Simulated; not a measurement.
Reactions of CH2OSe, SMILES `O=C[SeH]`.

Program: an electronic-structure code. Geometries: PBE0-D4/def2-TZVP. ΔE: electronic, gas phase. CCSD(T)/CBS adds triple-zeta CCSD(T) − MP2 to the extrapolated MP2 energy (def2 sets, frozen cores). This one scheme is used for every species. Functionals use def2-TZVPP. For Ga, Ge, Se outer-core shells are correlated without core-valence functions, which leaves a few kJ/mol of doubt a bond. Scalar relativity is left out up to krypton. Each species was taken in one conformer, which may not be the lowest.

```csv
reaction,r2SCAN-D4 (kJ/mol),ωB97X-V (kJ/mol),B2PLYP (kJ/mol),ωB97M-V (kJ/mol),CCSD(T)/CBS(def2) (kJ/mol)
`O=C[SeH]` + `[NH2][GaH2]` → `[NH2][GaH][SeH]` + `C=O`,-90,-104,-101,-104,-111
`O=C[SeH]` + `[GeH3][CH2]N1C=C1` → `O=C[Se][GeH3]` + `CN1C=C1`,-87,-85,-87,-86,-85
`O=C[SeH]` + `O=[CH][Ga]([OH])[OH]` → `[OH][Ga]([OH])[SeH]` + `O=CC=O`,-104,-119,-113,-117,-122
`O=C[SeH]` + `C[SiH2][Si](F)(F)F` → `C[SiH2][Se]C=O` + `F[SiH](F)F`,-69,-65,-72,-72,-77
```

Largest T1 diagnostic: 0.016, for `O=[CH][Ga]([OH])[OH]`.

Wall times of runs on species here: PBE0-D4/def2-TZVP vibrational analysis (10 runs), 4 s to 4.8 min each. They ran on 2 to 4 threads of various AMD EPYC, Arm Neoverse and Intel Xeon processors (where recorded), plus one NVIDIA H100 GPU for 2 of the runs. Some shared hosts and GPUs; development build.
